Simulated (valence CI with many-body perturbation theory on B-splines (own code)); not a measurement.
# Th⁸⁺: E2, M1 decay

Method: relativistic CI+MBPT: four valence electrons over a frozen Dirac-Fock core [Xe] 4f14 5d10, radial functions for each j: 8 s, 8 p, 9 d, 9 f, 6 g, 3 h, 2 i, with the one-electron correlation potential Σ1, the two-electron term Σ2, the three-electron term Σ3, Breit, model QED; selected CI, second order for the rest, scaled by the run's own slope (own B-spline code, finite nucleus).

No measured spectrum was set against this ion. As an estimate, levels hold to about 250 cm⁻¹ or 0.2 % of their energy and the worst to 1 %, as in measured heavy ions of charge 2 to 7; those with d or f electrons hold less well. Core correlation moves these levels by up to 16000 cm⁻¹, and in measured spectra 5 to 20 % of such shifts remained as error; rates that hang on mixing are uncertain with them.

Lines 1 to 50 of 88 in falling wavelength, among levels below 51.059 eV, chosen from the decays that carry over 1 % of a level's rate. Wavelengths and rates use the calculated energies, so an error of 500 cm⁻¹ moves a line at 1424 Å by 0.71 % and its rate by three times that or more. Electric multipoles are in the length gauge, E1 and E2 with the static RPA response of the core. S is in atomic units (e²a₀⁴ for E2 and M2, e²a₀⁶ for E3), for M1 in squared Bohr magnetons. Weak lines are less certain than strong ones. Lines between different terms over intervals too small for the method are left out, as are lines whose strength nearly cancels.

Levels are named by their leading jj configuration (3d3/2^4 stands for four electrons in 3d with j = 3/2), which in mixed levels can hold well under half, so a name can repeat and another be missing.

| λ vac (Å) | Upper | Lower | Type | A (s⁻¹) | S (a.u.) |
| --- | --- | --- | --- | --- | --- |
| 8175 | (5f7/2 6s^2 6p1/2) J=4 | (5f5/2 6s^2 6p1/2) J=3 | M1 | 2.30e+01 | 4.20e+00 |
| 1424 | (5f5/2 6s^2 6p3/2) J=3 | (5f5/2 6s^2 6p1/2) J=2 | M1 | 1.58e+03 | 1.19e+00 |
| 1369 | (5f5/2 6s^2 6p3/2) J=4 | (5f7/2 6s^2 6p1/2) J=4 | M1 | 1.19e+03 | 1.02e+00 |
| 1369 | (5f5/2 6s^2 6p3/2) J=4 | (5f7/2 6s^2 6p1/2) J=4 | E2 | 1.39e+02 | 5.36e+00 |
| 1352 | (6s^2 6p1/2 6p3/2) J=1 | (6s^2 6p1/2^2) J=0 | M1 | 5.24e+03 | 1.44e+00 |
| 1325 | (5f5/2 6s^2 6p3/2) J=4 | (5f7/2 6s^2 6p1/2) J=3 | M1 | 8.49e+02 | 6.58e-01 |
| 1294 | (5f7/2 6s^2 6p3/2) J=5 | (5f7/2 6s^2 6p1/2) J=4 | M1 | 4.53e+03 | 4.00e+00 |
| 1294 | (5f7/2 6s^2 6p3/2) J=5 | (5f7/2 6s^2 6p1/2) J=4 | E2 | 1.71e+02 | 6.09e+00 |
| 1289 | (5f5/2 6s^2 6p3/2) J=2 | (5f5/2 6s^2 6p1/2) J=2 | M1 | 3.19e+03 | 1.26e+00 |
| 1277 | (5f7/2 6s^2 6p3/2) J=3 | (5f7/2 6s^2 6p1/2) J=4 | M1 | 1.05e+03 | 5.68e-01 |
| 1261 | (6s^2 6p3/2^2) J=2 | (6s^2 6p1/2 6p3/2) J=2 | M1 | 4.59e+03 | 1.71e+00 |
| 1261 | (6s^2 6p3/2^2) J=2 | (6s^2 6p1/2 6p3/2) J=2 | E2 | 7.02e+02 | 1.00e+01 |
| 1254 | (5f7/2 6s^2 6p3/2) J=5 | (5f7/2 6s^2 6p1/2) J=3 | E2 | 3.55e+02 | 1.08e+01 |
| 1240 | (5f5/2 6s^2 6p3/2) J=3 | (5f5/2 6s^2 6p1/2) J=3 | M1 | 2.48e+03 | 1.23e+00 |
| 1240 | (5f5/2 6s^2 6p3/2) J=3 | (5f5/2 6s^2 6p1/2) J=3 | E2 | 3.64e+02 | 6.66e+00 |
| 1239 | (6s^2 6p1/2 6p3/2) J=2 | (6s^2 6p1/2^2) J=0 | E2 | 3.75e+02 | 4.88e+00 |
| 1238 | (5f7/2 6s^2 6p3/2) J=3 | (5f7/2 6s^2 6p1/2) J=3 | M1 | 3.31e+03 | 1.63e+00 |
| 1225 | (5f5/2 6s^2 6p3/2) J=1 | (5f5/2 6s^2 6p1/2) J=2 | M1 | 4.26e+03 | 8.70e-01 |
| 1174 | (5f7/2 6s^2 6p3/2) J=4 | (5f7/2 6s^2 6p1/2) J=4 | M1 | 1.41e+03 | 7.60e-01 |
| 1174 | (5f7/2 6s^2 6p3/2) J=4 | (5f7/2 6s^2 6p1/2) J=4 | E2 | 1.69e+02 | 3.04e+00 |
| 1173 | (5f5/2 6s^2 6p3/2) J=4 | (5f5/2 6s^2 6p1/2) J=3 | M1 | 2.60e+03 | 1.40e+00 |
| 1173 | (5f5/2 6s^2 6p3/2) J=4 | (5f5/2 6s^2 6p1/2) J=3 | E2 | 1.41e+02 | 2.52e+00 |
| 1162 | (6s^2 6p3/2^2) J=2 | (6s^2 6p1/2 6p3/2) J=1 | M1 | 4.96e+03 | 1.44e+00 |
| 1162 | (6s^2 6p3/2^2) J=2 | (6s^2 6p1/2 6p3/2) J=1 | E2 | 3.62e+02 | 3.42e+00 |
| 1150 | (5f7/2 6s^2 6p3/2) J=4 | (5f5/2 6s^2 6p1/2) J=2 | E2 | 3.93e+02 | 6.36e+00 |
| 1141 | (5f7/2 6s^2 6p3/2) J=4 | (5f7/2 6s^2 6p1/2) J=3 | M1 | 1.11e+03 | 5.50e-01 |
| 1141 | (5f7/2 6s^2 6p3/2) J=4 | (5f7/2 6s^2 6p1/2) J=3 | E2 | 2.13e+02 | 3.31e+00 |
| 1136 | (5f5/2 6s^2 6p3/2) J=2 | (5f5/2 6s^2 6p1/2) J=3 | M1 | 1.15e+03 | 3.11e-01 |
| 1136 | (5f5/2 6s^2 6p3/2) J=2 | (5f5/2 6s^2 6p1/2) J=3 | E2 | 7.37e+02 | 6.21e+00 |
| 1086 | (5f5/2 6s^2 6p3/2) J=1 | (5f5/2 6s^2 6p1/2) J=3 | E2 | 1.07e+03 | 4.34e+00 |
| 1085 | (5f7/2 6s^2 6p3/2) J=2 | (5f7/2 6s^2 6p1/2) J=4 | E2 | 9.32e+02 | 6.26e+00 |
| 1057 | (5f5/2 6s^2 6p1/2) J=3 | (6s^2 6p1/2 6p3/2) J=2 | E2 | 2.28e+02 | 1.88e+00 |
| 1057 | (5f7/2 6s^2 6p3/2) J=2 | (5f7/2 6s^2 6p1/2) J=3 | M1 | 5.27e+03 | 1.15e+00 |
| 1027 | (5f7/2 6s^2 6p3/2) J=4 | (5f5/2 6s^2 6p1/2) J=3 | M1 | 2.54e+03 | 9.18e-01 |
| 1027 | (5f7/2 6s^2 6p3/2) J=4 | (5f5/2 6s^2 6p1/2) J=3 | E2 | 3.00e+02 | 2.75e+00 |
| 1023 | (6s^2 6p3/2^2) J=0 | (6s^2 6p1/2 6p3/2) J=2 | E2 | 2.65e+03 | 2.65e+00 |
| 994.4 | (5f5/2 6s^2 6p3/2) J=4 | (6s^2 6p3/2^2) J=2 | E2 | 5.78e+02 | 4.51e+00 |
| 988.4 | (5f7/2 6s^2 6p3/2) J=2 | (6s^2 6p3/2^2) J=0 | E2 | 1.32e+03 | 5.57e+00 |
| 986.6 | (5f5/2 6s^2 6p1/2) J=3 | (6s^2 6p1/2 6p3/2) J=1 | E2 | 3.90e+01 | 2.28e-01 |
| 984.7 | (5f5/2 5f7/2 6s^2) J=5 | (5f7/2 6s^2 6p3/2) J=3 | E2 | 2.79e+02 | 2.54e+00 |
| 967.5 | (5f5/2 6s^2 6p3/2) J=2 | (6s^2 6p3/2^2) J=2 | E2 | 4.75e+02 | 1.80e+00 |
| 958.3 | (5f7/2 6s^2 6p1/2) J=3 | (6s^2 6p1/2 6p3/2) J=2 | E2 | 2.29e+02 | 1.16e+00 |
| 958.3 | (5f7/2 6s^2 6p1/2) J=3 | (6s^2 6p1/2 6p3/2) J=2 | M1 | 2.26e+01 | 5.17e-03 |
| 956.4 | (6s^2 6p3/2^2) J=0 | (6s^2 6p1/2 6p3/2) J=1 | M1 | 1.56e+04 | 5.05e-01 |
| 952.0 | (5f5/2 6s^2 6p1/2) J=2 | (6s^2 6p1/2 6p3/2) J=2 | E2 | 3.87e+02 | 1.35e+00 |
| 945.0 | (5f7/2 6s^2 6p3/2) J=3 | (6s^2 6p3/2^2) J=2 | E2 | 1.37e+03 | 6.45e+00 |
| 936.7 | (5f7/2^2 6s^2) J=6 | (5f7/2 6s^2 6p3/2) J=5 | E2 | 1.70e+03 | 1.42e+01 |
| 936.2 | (5f7/2 6s^2 6p1/2) J=4 | (6s^2 6p1/2 6p3/2) J=2 | E2 | 1.41e+03 | 8.14e+00 |
| 936.2 | (5f5/2 5f7/2 6s^2) J=5 | (5f5/2 6s^2 6p3/2) J=4 | E2 | 2.74e+02 | 1.94e+00 |
| 931.2 | (5f5/2 6s^2 6p3/2) J=1 | (6s^2 6p3/2^2) J=2 | M1 | 3.14e+02 | 2.82e-02 |

Cost: the run behind this took 7.9 min of wall time on one thread of Intel Xeon at 2.3 GHz. The host was shared, so the time is rough.
